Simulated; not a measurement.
Results of a calculation; reference values are marked as such.
The astatine anion At-, [Rn], held by a Watson sphere: a shell of charge +1 at radius R that stands for the Madelung well of a crystal (potential energy -1/R inside, -1/r outside, in hartree with lengths in bohr). Level of theory: scalar-relativistic Kohn-Sham, LDA (Slater exchange, Perdew-Wang correlation), spin-unpolarised, spherical densities, point nucleus (a radial shooting solver on a logarithmic mesh with Libxc functionals). Response by self-consistent Sternheimer equations with the Hartree and adiabatic LDA kernel, the relativistic mass of each level held fixed and spin-orbit coupling left out. The sphere does not respond.

R (bohr)  e(5d) (eV)  e(6s) (eV)  e(6p) (eV)  <r> 6p (bohr)  sum of <r^2> (bohr^2)  X-ray form factor at sin(theta)/lambda = 0.1 1/angstrom  alpha (bohr^3)
3.21         -38.728     -19.169      -6.869          2.700                  87.20                                                   80.655           50.46
3.29         -38.659     -19.079      -6.794          2.709                  87.56                                                   80.642           51.46
3.6          -38.400     -18.750      -6.502          2.738                  88.83                                                   80.600           55.42
4.46         -37.719     -17.950      -5.720          2.798                  91.58                                                   80.520           66.15
4.96         -37.347     -17.546      -5.308          2.820                  92.70                                                   80.493           71.79
5.7          -36.846     -17.018      -4.769          2.841                  93.87                                                   80.470           78.96
6.12         -36.589     -16.754      -4.499          2.850                  94.34                                                   80.462           82.35
6.19         -36.548     -16.712      -4.456          2.851                  94.41                                                   80.461           82.87

Run times: 8 timed runs behind this took 0.4 to 0.43 s of wall time each (median 0.41 s), on one thread of Arm Neoverse N1. The hosts were shared with other jobs, which can slow a run.
